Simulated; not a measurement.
Species: CH$_{5}$BN$_{2}$, SMILES `B(N)N=C` with one electron removed (charge 1, multiplicity 2), formula CH5BN2.

How many basis functions does frozen-core CCSD(T)/cc-pVTZ // B3LYP-D3(BJ)/def2-TZVP use, how many core orbitals are frozen, and how many electrons are correlated?

190 basis functions and 4 frozen orbitals, which leaves 21 correlated electrons. Core time is of the order of minutes.
